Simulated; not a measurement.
The gradient vanishes at this geometry of [SiH3]+ (point group D3h).

```xyz
4

Si     0.0000     0.0000     0.0002
H      1.4831     0.0000    -0.0001
H     -0.7415     1.2844    -0.0001
H     -0.7415    -1.2844    -0.0001
```
Charge +1, spin multiplicity 1.

Problem. Is this stationary point a minimum or a saddle point for PBE/def2-TZVP, restricted? Give the evidence from the Hessian.

Solution. Minimum. Harmonic wavenumbers (cm⁻¹): 807, 905, 905, 2195, 2280, 2280.
